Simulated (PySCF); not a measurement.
Why did this PySCF run fail?

```python
from pyscf import gto, scf
from pyscf.hessian import thermo

mol = gto.M(
    atom='Sn 0 0 0; Pb 0 0 2.882',
    basis='def2-svpd',
    ecp={'Sn': 'def2-svpd', 'Pb': 'def2-svpd'},
    charge=0,
    spin=3,
    verbose=4,
)
mf = scf.UHF(mol)
mf.kernel()
hess = mf.Hessian().kernel()
print('wavenumber (cm^-1) =', thermo.harmonic_analysis(mol, hess)['freq_wavenumber'].round(1))
mf.dip_moment()
print('orbital energies (hartree):', [e[max(0, n-3):n+3].round(4) for e, n in zip(mf.mo_energy, mol.nelec)])
```

```bash
$ OMP_NUM_THREADS=1 python input.py
```

The log, shortened:

```
Traceback (most recent call last):
  File "input.py", line 4, in <module>
    mol = gto.M(
          ^^^^^^
  File "pyscf/gto/mole.py", line 119, in M
    mol.build(*args, **kwargs)
  File "pyscf/gto/mole.py", line 2604, in build
    self.nelec
  File "pyscf/gto/mole.py", line 2392, in nelec
    raise RuntimeError('Electron number %d and spin %d are not consistent\n'
RuntimeError: Electron number 44 and spin 3 are not consistent
Note mol.spin = 2S = Nalpha - Nbeta, not 2S+1
```

Question: Which setting is at fault, why, and what does a mended input give?

Answer: The spin (2S) (3): the number of electrons and the number of unpaired electrons must both be even or both be odd. With this edit
```diff
-     spin=3,
+     spin=2,
```
the run finishes: E(SCF) = -405.194248 Eh, 15 cycles, ⟨S²⟩ = 2.012, μz(SCF) = 0.88 D, wavenumbers 161 cm⁻¹.

The bond length is a typed value, not an optimised one, so the wavenumber is not that of the minimum. No search for the lowest solution was made.
